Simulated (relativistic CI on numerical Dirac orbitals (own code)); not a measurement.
Computed by Dirac-Coulomb-Breit CI, orbitals from a KLI potential per configuration, QED by a radiative potential, unscaled Slater integrals (own radial code, finite nucleus).

The strongest absorption lines from the ground level of an ion, among the configurations computed and to levels below about 844 eV (vacuum wavelength in Å, gf): 32.302 (0.22), 41.935 (1.1), 57.886 (4.1), 85.871 (3.1), 110.43 (0.021).

**Question.** Which ion is it?
A. Fm XXXIII
B. Cm XXIX
C. Cf XXXI
D. Cm XXVII

**Answer.** B. Cm XXIX has 68 electrons and the ground level 5s2.5p6 1S_0; the strongest line goes to 5s2.5p5.5d 1P°_1. The pattern of lines fixes the number of electrons, and along that sequence the line energies rise steadily with the charge (about as its square where n changes within one kind of shell, about linearly where n is kept but much faster in heavy ions where fine structure, which grows about as Z⁴, sets the gap, and irregularly where shells cross), which fixes Z. Configurations outside the model, such as inner-shell arrays, can give stronger lines. At this charge energies of transitions that change n are usually good to better than 1 %, and those within a shell (Δn = 0) to a few per cent.

LS names give the leading component of a level, which can be under half, so a name can repeat, a term be missing and a line seem to break the LS rules.

The run behind this needed 1.6 s of wall time on one thread of Arm Neoverse V1. The host was shared, so the time is rough.
